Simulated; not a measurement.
System: BNH5F, charge 0, singlet. BNH5F (SMILES BF.N).
B3LYP-D3(BJ)/def2-TZVP minimum from the program:
```xyz
8

B     -0.4083    -0.1971     0.5347
H      0.0815    -0.8236     1.4486
H     -1.5815    -0.4176     0.3285
F     -0.0691     1.1621     0.5237
N      0.3664    -0.7876    -0.8294
H      0.0302    -0.3044    -1.6587
H      0.1995    -1.7834    -0.9425
H      1.3686    -0.6312    -0.7571
```
Charge 0, spin multiplicity 1.

Wanted: atomisation energy (electronic, to ground-state atoms), in kcal/mol. UHF or UKS for unpaired electrons; spin-orbit terms are left out. CBS(X,Y): correlation extrapolated as X^-3, Hartree-Fock from the larger set. A bracket is a step between two methods taken in the basis named. The functionals are non-relativistic, so their misses hold any scalar relativity. 'core' is core correlation in cc-pwCVTZ, 'X2C' scalar relativity in cc-pVTZ-DK, both at CCSD(T). For partners of very few electrons the exact lower level stands in for a higher one.

CCSD(T)/CBS(cc-pVTZ,cc-pVQZ) + [CCSDT(Q) - CCSD(T)]/cc-pVDZ + core + X2C gives 665.5 kcal/mol.

Q: How far off this value is PBE/def2-TZVPD, in which direction, and which of these levels come nearer: r2SCAN/def2-TZVPD, PBE0/def2-TZVPD, CCSD(T)/CBS(cc-pVTZ,cc-pVQZ) + core + X2C?

A: PBE gives 670.9 kcal/mol, 5.4 kcal/mol above it. Differences of the others: r2SCAN/def2-TZVPD -3.5; PBE0/def2-TZVPD -6.4; CCSD(T)/CBS(cc-pVTZ,cc-pVQZ) + core + X2C -0.5 kcal/mol. Nearer than PBE: r2SCAN/def2-TZVPD, CCSD(T)/CBS(cc-pVTZ,cc-pVQZ) + core + X2C.
